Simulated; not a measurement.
Minus the highest occupied eigenvalue as an estimate of the ionisation energy, Lr to Lr19+. The LB94 potential has the -1/r tail that LDA and GGA lack but no energy functional. Calculated with a radial shooting solver on a logarithmic mesh with Libxc functionals: scalar-relativistic Kohn-Sham, LB94 model potential, spin-polarised, spherical densities, finite nucleus; open shells are filled with parallel spins first (spin-orbit coupling, left out, can overturn this in heavy ions); Fermi nuclear charge, rms radius 5.95 fm (estimated from 0.836 A^(1/3) + 0.57 fm).

Lr: configuration [Rn] 5f14 7s2 7p1; HOMO 7p up; -e(HOMO) (eV) 4.334; <r> (bohr) 4.86; IE, NIST (eV) 4.96; kind exp.
Lr+: configuration [Rn] 5f14 7s2; HOMO 7s; -e(HOMO) (eV) 16.093; <r> (bohr) 3.01; IE, NIST (eV) 14.54; kind theory
Lr2+: configuration [Rn] 5f14 7s1; HOMO 7s up; -e(HOMO) (eV) 23.890; <r> (bohr) 2.85; IE, NIST (eV) 21.80; kind theory
Lr3+: configuration [Rn] 5f14; HOMO 5f; -e(HOMO) (eV) 46.359; <r> (bohr) 0.978; IE, NIST (eV) 43.6; kind semi-emp.
Lr4+: configuration [Rn] 5f13; HOMO 5f down; -e(HOMO) (eV) 64.178; <r> (bohr) 0.948; IE, NIST (eV) 56; kind theory
Lr5+: configuration [Rn] 5f12; HOMO 5f down; -e(HOMO) (eV) 83.186; <r> (bohr) 0.923; IE, NIST (eV) 80; kind theory
Lr6+: configuration [Rn] 5f11; HOMO 5f down; -e(HOMO) (eV) 103.26; <r> (bohr) 0.900; IE, NIST (eV) 96; kind theory
Lr7+: configuration [Rn] 5f10; HOMO 5f down; -e(HOMO) (eV) 124.30; <r> (bohr) 0.879; IE, NIST (eV) 121; kind theory
Lr8+: configuration [Rn] 5f9; HOMO 5f down; -e(HOMO) (eV) 146.24; <r> (bohr) 0.860; IE, NIST (eV) 143; kind theory
Lr9+: configuration [Rn] 5f8; HOMO 6p down; -e(HOMO) (eV) 167.10; <r> (bohr) 1.28; IE, NIST (eV) 165; kind theory
Lr10+: configuration [Rn] 5f7; HOMO 6p down; -e(HOMO) (eV) 186.34; <r> (bohr) 1.26; IE, NIST (eV) 197; kind theory
Lr11+: configuration [Rn] 5f6; HOMO 6p down; -e(HOMO) (eV) 206.75; <r> (bohr) 1.23; IE, NIST (eV) 216; kind theory
Lr12+: configuration [Rn] 5f5; HOMO 6p down; -e(HOMO) (eV) 227.70; <r> (bohr) 1.21; IE, NIST (eV) 244; kind theory
Lr13+: configuration [Rn] 5f4; HOMO 6p down; -e(HOMO) (eV) 249.15; <r> (bohr) 1.19; IE, NIST (eV) 269; kind theory
Lr14+: configuration [Hg] 5f8 6p1; HOMO 6p up; -e(HOMO) (eV) 263.43; <r> (bohr) 1.19; IE, NIST (eV) 290; kind theory
Lr15+: configuration [Hg] 5f8; HOMO 5f down; -e(HOMO) (eV) 294.56; <r> (bohr) 0.807; IE, NIST (eV) 322; kind theory
Lr16+: configuration [Hg] 5f7; HOMO 5f up; -e(HOMO) (eV) 324.61; <r> (bohr) 0.797; IE, NIST (eV) 344; kind theory
Lr17+: configuration [Hg] 5f6; HOMO 5f up; -e(HOMO) (eV) 352.09; <r> (bohr) 0.784; IE, NIST (eV) 374; kind theory
Lr18+: configuration [Hg] 5f5; HOMO 5f up; -e(HOMO) (eV) 380.21; <r> (bohr) 0.772; IE, NIST (eV) 403; kind theory
Lr19+: configuration [Hg] 5f4; HOMO 5f up; -e(HOMO) (eV) 408.94; <r> (bohr) 0.761; IE, NIST (eV) 431; kind theory

Reference values: NIST Atomic Spectra Database (exp. = measured, semi-emp. = semi-empirical, theory = theoretical value adopted there). Open shells are spherical and high-spin; term and fine-structure splittings are not resolved. Spin-orbit splitting is averaged out at the scalar-relativistic level.

Timing: 20 timed runs behind this needed 0.3 to 4.4 s of wall time each (median 0.39 s), on one thread (processor not recorded).
